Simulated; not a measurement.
Someone proposes this structure and relaxes it. C4H11Ge (intended: SMILES [CH2]C(C)[CH2][GeH3]), positions of C2 and Ge5 exchanged.

```xyz
16

C     -1.8627    -0.8498    -0.6914
C      2.1671     0.0216     0.3941
C     -0.9184     1.2872     0.1588
C      0.4005    -0.8609     0.2608
Ge    -0.6434    -0.0412    -0.5358
H     -2.6810    -0.7410    -0.0058
H     -1.8525    -1.7118    -1.3309
H     -0.2039     0.1547    -1.5253
H     -1.6366     1.8730    -0.4115
H     -1.3213     1.1175     1.1557
H      0.0041     1.8625     0.2508
H      0.0125    -1.0628     1.2609
H      0.5352    -1.8301    -0.2264
H      2.2555     0.9969     1.5268
H      3.2604    -0.9819     0.5880
H      2.4844     0.7661    -0.8688
```
Charge 0, spin multiplicity 2.

Calculation: B3LYP (VWN5)/def2-TZVP, unrestricted.

After 18 energy evaluations the energy has fallen by 463.6 kcal/mol and it rearranges, SMILES [CH2][Ge@@H]([CH3])[CH2]C. Against the start: Newly counted as bonds: C2–C4 (1.98 → 1.53 Å), C2–H14 (1.50 → 1.09 Å), C2–H15 (1.50 → 1.09 Å), C2–H16 (1.50 → 1.09 Å). The end point (C1): minimum.

Final geometry:
Bonds (Å): C1–Ge5 1.937, C1–H6 1.085, C1–H7 1.084, C2–C4 1.531, C2–H14 1.093, C2–H15 1.094, C2–H16 1.093, C3–Ge5 1.973, C3–H9 1.090, C3–H10 1.091, C3–H11 1.090, C4–Ge5 1.989, C4–H12 1.093, C4–H13 1.093, Ge5–H8 1.551; angles (°): Ge5–C1–H6 122.3, Ge5–C1–H7 122.5, H6–C1–H7 115.2, C4–C2–H14 111.8, C4–C2–H15 111.3, C4–C2–H16 111.5, H14–C2–H15 107.2, H14–C2–H16 107.4, H15–C2–H16 107.4, Ge5–C3–H9 110.3, Ge5–C3–H10 110.3, Ge5–C3–H11 110.8, H9–C3–H10 108.5, H9–C3–H11 108.4, H10–C3–H11 108.5, C2–C4–Ge5 114.0, C2–C4–H12 110.7, C2–C4–H13 110.6, Ge5–C4–H12 107.5, Ge5–C4–H13 107.2, H12–C4–H13 106.5, C1–Ge5–C3 109.6, C1–Ge5–C4 110.6, C1–Ge5–H8 108.6, C3–Ge5–C4 110.5, C3–Ge5–H8 109.7, C4–Ge5–H8 107.7.

The intended structure (SMILES [CH2]C(C)[CH2][GeH3]) lies 13.6 kcal/mol higher at this level. At the end point <S²> = 0.75. Bonds are judged by distance (1.2 times the sum of covalent radii, 1.32 for bridging hydrogen, 1.5 where pieces are held stiffly; atoms across a flat four-ring of two O, N, S or halogen bridges, and doubly bridged s-block atoms, are not joined).
